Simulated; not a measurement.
Neutral darmstadtium, configuration [Rn] 5f14 6d9 7s1 (a chosen configuration; the ground configuration is not known). Calculated with a radial shooting solver on a logarithmic mesh with Libxc functionals: Dirac Kohn-Sham, PBEsol, spin-unpolarised, spherical densities, point nucleus; open shells fill j = l - 1/2 first.

Spin-orbit splittings of the eigenvalues, e(l+1/2) - e(l-1/2), with zeta = 2 splitting/(2l+1) and mean radii in bohr:

shell,occ.,splitting (eV),zeta (eV),<r> j=l-1/2,<r> j=l+1/2
2p,6,9828,6552,0.03248,0.04557
3p,6,2367,1578,0.1020,0.1253
3d,10,411.5,164.6,0.1069,0.1133
4p,6,669.4,446.3,0.2322,0.2751
4d,10,109.5,43.82,0.2667,0.2782
4f,14,31.97,9.135,0.2578,0.2631
5p,6,188.8,125.9,0.4786,0.5642
5d,10,26.83,10.73,0.5998,0.6260
5f,14,5.353,1.529,0.7454,0.7642
6p,6,36.76,24.51,1.051,1.300
6d,9,2.400,0.9601,1.842,2.034

Cost: the run behind this took 0.24 s on one thread (processor not recorded).
